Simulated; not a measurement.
Reactions of BrHMgO, SMILES `[OH][Mg][Br]`.

Computed with an electronic-structure code on PBE0-D4/def2-TZVP structures; ΔE is electronic, products minus reactants. CCSD(T)/CBS is the MP2 limit (def2-TZVPP, def2-QZVPP) plus CCSD(T) − MP2 in def2-TZVPP, frozen cores. This one scheme is used for every species. DFT in def2-TZVPP. B3LYP here is the variant with VWN-RPA as its local correlation; programs differ in this. For Br, Mg outer-core shells are correlated without core-valence functions, which leaves a few kJ/mol of doubt a bond. Scalar relativity is left out up to krypton. Each species was taken in one conformer, which may not be the lowest.

| reaction | RPA@PBE/def2-TZVPP (kcal/mol) | B3LYP-D4 (kcal/mol) | CCSD(T)/CBS(def2) (kcal/mol) |
| --- | --- | --- | --- |
| `[OH][Mg][Br]` + dimethylamine → `C[N](C)[Mg][OH]` + HBr | 36.4 | 39.7 | 39.7 |
| `[OH][Mg][Br]` + H–F → `[F][Mg][Br]` + H₂O | -13.4 | -14.4 | -13.3 |
| `[OH][Mg][Br]` + `[SiH3]N[SiH3]` → `[OH][Mg][N]([SiH3])[SiH3]` + HBr | 23.7 | 27.8 | 26.2 |
| `[OH][Mg][Br]` + NH₃ → `[NH2][Mg][OH]` + HBr | 34.4 | 36.5 | 37.1 |

Largest T1 diagnostic: 0.011, for `[OH][Mg][N]([SiH3])[SiH3]`.

Wall-clock times of runs on species here (2 to 12 atoms): PBE0-D4/def2-TZVPP single point (11 runs), 0.15 to 13 s each; PBE0-D4/def2-TZVP vibrational analysis (11 runs), 0.8 s to 11 min each. They ran on 2 to 4 threads of AMD EPYC 7R13 or Intel Xeon 6975P-C (where recorded). Some hosts were shared with other jobs. The program was a development build.
